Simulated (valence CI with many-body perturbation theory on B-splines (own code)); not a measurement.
## E1 transitions of Og36+

Method: valence CI with perturbative core correlation (CI+MBPT): four valence electrons over a frozen Dirac-Fock core [Xe] 4f14 5d10, radial functions for each j: 7 s, 7 p, 7 d, 7 f, 4 g, 2 h, with the one-electron correlation potential Σ1, the two-electron term Σ2, the three-electron term Σ3, Breit, model QED; selected CI, second order for the rest, scaled by the run's own slope (own B-spline code, finite nucleus).

No measured spectrum was set against this ion. As an estimate, large intervals hold to a few tenths of a per cent, small ones and those within an open d or f shell to about a per cent. The start configuration was taken from a lighter ion of the sequence.

Lines 51 to 100 of 540 in falling wavelength, among levels below 572530 cm⁻¹, chosen from the strongest by gf and those to the six lowest levels. Wavelengths and rates use the calculated energies. Electric multipoles are in the length gauge, E1 and E2 with the static RPA response of the core. Weak lines are less certain than strong ones. Lines between different terms over intervals too small for the method are left out, as are lines whose strength nearly cancels. Where a level lies close to another of its J and parity, the split of strength between their lines is uncertain. The highest levels of a list are the least certain.

Levels are named by their leading jj configuration (3d3/2^4 stands for four electrons in 3d with j = 3/2), which in mixed levels can hold well under half, so a name can repeat and another be missing. Letters in brackets count levels of one name in rising energy.

```
λ vac (nm)                       Upper                       Lower   A (s⁻¹)  S (a.u.)
     82.96  (5f5/2^2 5f7/2 6s) J=5 [b]     (5f5/2^3 5f7/2) J=5 [c]  2.66e+04  8.25e-05
     81.75  (5f5/2 5f7/2^2 6s) J=7 [c]   (5f5/2^2 5f7/2^2) J=6 [f]  8.51e+04  3.44e-04
     81.63        (5f7/2^3 6s) J=5 [b]     (5f5/2 5f7/2^3) J=6 [d]  2.08e+05  6.16e-04
     81.43  (5f5/2^2 5f7/2 6s) J=7 [b]   (5f5/2^2 5f7/2^2) J=8 [a]  2.21e+04  8.83e-05
     80.26            (5f7/2^3 6s) J=3     (5f5/2 5f7/2^3) J=2 [d]  7.15e+04  1.28e-04
     79.86  (5f5/2^2 5f7/2 6s) J=3 [d]   (5f5/2^2 5f7/2^2) J=3 [a]  7.05e+04  1.24e-04
     79.45        (5f5/2^3 6s) J=2 [b]     (5f5/2^3 5f7/2) J=1 [a]  1.60e+04  1.98e-05
     79.43      (5f5/2 5f7/2 6s^2) J=4  (5f5/2^2 5f7/2 6s) J=3 [e]  3.26e+04  7.25e-05
     79.17  (5f5/2 5f7/2^2 6s) J=2 [b]   (5f5/2^2 5f7/2^2) J=2 [f]  1.41e+05  1.72e-04
     78.72  (5f5/2 5f7/2^2 6s) J=6 [a]   (5f5/2^2 5f7/2^2) J=7 [c]  1.01e+05  3.17e-04
     78.59  (5f5/2 5f7/2^2 6s) J=4 [a]   (5f5/2^2 5f7/2^2) J=5 [e]  3.36e+04  7.25e-05
     77.64  (5f5/2 5f7/2^2 6s) J=5 [d]   (5f5/2^2 5f7/2^2) J=6 [f]  6.68e+04  1.70e-04
     77.42  (5f5/2 5f7/2^2 6s) J=4 [e]     (5f5/2 5f7/2^3) J=4 [b]  6.82e+04  1.41e-04
     77.05  (5f5/2 5f7/2^2 6s) J=2 [d]     (5f5/2 5f7/2^3) J=1 [a]  6.29e+04  7.10e-05
     76.03  (5f5/2 5f7/2^2 6s) J=6 [d]   (5f5/2^2 5f7/2^2) J=6 [f]  5.88e+04  1.66e-04
     75.96  (5f5/2 5f7/2^2 6s) J=2 [e]     (5f5/2 5f7/2^3) J=3 [d]  6.13e+04  6.63e-05
     75.07  (5f5/2^2 5f7/2 6s) J=2 [b]     (5f5/2^3 5f7/2) J=2 [c]  6.26e+04  6.53e-05
     74.96  (5f5/2^2 5f7/2 6s) J=5 [b]     (5f5/2^3 5f7/2) J=4 [c]  4.36e+04  9.96e-05
     74.92  (5f5/2^2 5f7/2 6s) J=2 [d]   (5f5/2^2 5f7/2^2) J=2 [a]  9.71e+04  1.01e-04
     74.74  (5f5/2 5f7/2^2 6s) J=3 [f]     (5f5/2 5f7/2^3) J=2 [c]  5.30e+04  7.64e-05
     74.44  (5f5/2^2 5f7/2 6s) J=4 [b]     (5f5/2^3 5f7/2) J=3 [c]  1.20e+05  2.21e-04
     74.00  (5f5/2^2 5f7/2 6s) J=3 [b]     (5f5/2^3 5f7/2) J=2 [c]  4.58e+04  6.41e-05
     73.82  (5f5/2 5f7/2^2 6s) J=3 [d]   (5f5/2^2 5f7/2^2) J=4 [h]  7.67e+04  1.07e-04
     73.20            (5f5/2^3 6s) J=1               (5f5/2^4) J=0  5.46e+03  3.17e-06
     73.02  (5f5/2 5f7/2^2 6s) J=5 [e]   (5f5/2^2 5f7/2^2) J=4 [h]  1.06e+05  2.23e-04
     72.80            (5f7/2^3 6s) J=8     (5f5/2 5f7/2^3) J=8 [b]  1.33e+05  4.29e-04
     72.41  (5f5/2 5f7/2^2 6s) J=4 [f]     (5f5/2 5f7/2^3) J=4 [b]  5.67e+04  9.57e-05
     72.30  (5f5/2 5f7/2^2 6s) J=8 [a]   (5f5/2^2 5f7/2^2) J=7 [c]  6.01e+04  1.91e-04
     72.03  (5f5/2 5f7/2^2 6s) J=4 [b]   (5f5/2^2 5f7/2^2) J=5 [e]  6.53e+04  1.08e-04
     71.91            (5f5/2^3 6s) J=3     (5f5/2^3 5f7/2) J=4 [a]  7.94e+02  1.02e-06
     71.78  (5f5/2^2 5f7/2 6s) J=4 [c]     (5f5/2^3 5f7/2) J=3 [c]  6.71e+04  1.10e-04
     71.29  (5f5/2 5f7/2^2 6s) J=7 [c]     (5f5/2 5f7/2^3) J=7 [a]  2.25e+04  6.03e-05
     70.83  (5f5/2 5f7/2^2 6s) J=3 [d]     (5f5/2 5f7/2^3) J=3 [a]  8.55e+04  1.05e-04
     70.58  (5f5/2^2 5f7/2 6s) J=6 [b]     (5f5/2^3 5f7/2) J=6 [b]  3.08e+04  6.95e-05
     70.56            (5f7/2^3 6s) J=6     (5f5/2 5f7/2^3) J=5 [d]  5.82e+04  1.31e-04
     70.54      (5f5/2 5f7/2 6s^2) J=3  (5f5/2^2 5f7/2 6s) J=4 [e]  4.89e+04  5.93e-05
     70.27  (5f5/2 5f7/2^2 6s) J=8 [a]   (5f5/2^2 5f7/2^2) J=8 [c]  8.35e+04  2.43e-04
     70.23  (5f5/2 5f7/2^2 6s) J=6 [b]   (5f5/2^2 5f7/2^2) J=7 [c]  3.64e+04  8.10e-05
     69.13  (5f5/2^2 5f7/2 6s) J=3 [c]     (5f5/2^3 5f7/2) J=3 [c]  6.34e+04  7.23e-05
     69.10  (5f5/2 5f7/2^2 6s) J=5 [e]     (5f5/2 5f7/2^3) J=5 [a]  3.29e+04  5.89e-05
     69.03            (5f7/2^3 6s) J=4     (5f5/2 5f7/2^3) J=5 [d]  4.05e+04  5.92e-05
     68.65  (5f5/2 5f7/2^2 6s) J=5 [e]     (5f5/2 5f7/2^3) J=4 [a]  3.42e+04  6.00e-05
     67.77  (5f5/2 5f7/2^2 6s) J=4 [a]   (5f5/2^2 5f7/2^2) J=3 [c]  6.86e+04  9.49e-05
     67.57  (5f5/2^2 5f7/2 6s) J=5 [c]   (5f5/2^2 5f7/2^2) J=6 [a]  3.65e+04  6.11e-05
     67.30  (5f5/2 5f7/2^2 6s) J=6 [c]   (5f5/2^2 5f7/2^2) J=6 [e]  4.10e+04  8.03e-05
     66.90  (5f5/2 5f7/2^2 6s) J=6 [d]     (5f5/2 5f7/2^3) J=7 [a]  3.50e+04  6.73e-05
     66.69  (5f5/2 5f7/2^2 6s) J=2 [c]   (5f5/2^2 5f7/2^2) J=1 [b]  9.84e+04  7.20e-05
     66.34  (5f5/2 5f7/2^2 6s) J=4 [f]   (5f5/2^2 5f7/2^2) J=4 [h]  1.58e+05  2.04e-04
     65.89  (5f5/2 5f7/2^2 6s) J=6 [c]   (5f5/2^2 5f7/2^2) J=5 [e]  1.11e+05  2.04e-04
     65.47  (5f5/2 5f7/2^2 6s) J=7 [b]   (5f5/2^2 5f7/2^2) J=7 [c]  5.75e+04  1.19e-04
```

The run behind this took 4.1 min on one thread of Intel Xeon at 2.3 GHz. The host was shared, so the time is rough.
